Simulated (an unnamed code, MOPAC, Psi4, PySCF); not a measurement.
Donor–acceptor adduct: BGeH5 (SMILES [BH2][GeH3]) (first 7 atoms) with H2O (SMILES O); geometry from B3LYP-D3(BJ)/def2-TZVP, rigid monomers moved along the line of their centres of mass till B1···O8 is 2.30 Å.
(charge 0, multiplicity 1):
```xyz
10

B      1.223     0.288     0.802
Ge    -0.619    -0.018    -0.129
H      2.033    -0.566     0.588
H      1.627     1.413     0.764
H     -0.564     0.027    -1.670
H     -1.246    -1.397     0.237
H     -1.707     1.010     0.294
O      1.245     0.091     3.090
H      0.874    -0.785     3.265
H      0.609     0.746     3.411
```

Counterpoise-corrected where a basis set is named; no monomer relaxation. Rows marked so take none.

Correlated levels freeze the cores. Filled d and f shells under p-block atoms count as core. CBS: X⁻³ extrapolation of the correlation energy, Hartree–Fock from the larger set. Rows in 6-31G* carry no dispersion term and start afresh at each structure (6-31G* with six Cartesian d functions); the Pople sets are all-electron and without relativity. MP2/6-31G* freezes PySCF's default core, which leaves 3d correlated. The state reached by PM7 isn't checked; PM7 holds dispersion and hydrogen-bond terms.

Run with the unnamed code with Gaussian orbitals; MOPAC for PM7 (differences of heats of formation); Psi4 for SAPT; PySCF for 6-31G* rows. Values without a source in brackets are computed.

```
level                                                     interaction energy (kcal/mol)
--------------------------------------------------------  -----------------------------
PM7                                                                               -9.10
HF/6-31G* (no counterpoise)                                                      -12.16
HF/aug-cc-pVDZ                                                                    -8.86
B3LYP/6-31G*                                                                     -14.20
wB97X-V/def2-TZVPPD                                                              -13.86
MP2/6-31G*                                                                       -13.46
MP2/6-31G* (no counterpoise)                                                          …
MP2/CBS(aug-cc-pVDZ, aug-cc-pVTZ) + ΔCCSD(T)/aug-cc-pVDZ                         -13.14
SAPT0/aug-cc-pVDZ                                                                     …
```

Problem. Complete the blanks.

Solution. 
- MP2/6-31G* (no counterpoise), interaction energy (kcal/mol): -17.44
- SAPT0/aug-cc-pVDZ, interaction energy (kcal/mol): -12.88
